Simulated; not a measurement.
Question: Charge is removed step by step from the 5d (averaged over the sub-levels emptied) level of Rn2+, starting from [Hg] 6p4. Calculated with a radial shooting solver on a logarithmic mesh with Libxc functionals: Dirac Kohn-Sham, PBE, spin-unpolarised, spherical densities, point nucleus; open shells are shared between the two j in proportion to 2j + 1. At the starting occupation the eigenvalue is -65.774 eV. Estimate the energy to remove one whole electron from this level, the eigenvalue at the end, and how far E(n) bends from a straight line.

Answer: Delta-SCF 73.981 eV; final eigenvalue -82.361 eV; the deviation from the straight line is -2.074 eV at 0.5 electron removed, the largest on the grid computed. Slater's transition state (half an electron removed) gives 73.937 eV. Integrating minus the eigenvalue over the occupation (Janak's theorem) gives 73.981 eV. The mean slope of the eigenvalue, de/dn, is 16.6 eV per electron.

Run times: 5 timed runs behind this needed 0.23 to 0.24 s of wall time each (median 0.23 s), on one thread (processor not recorded).
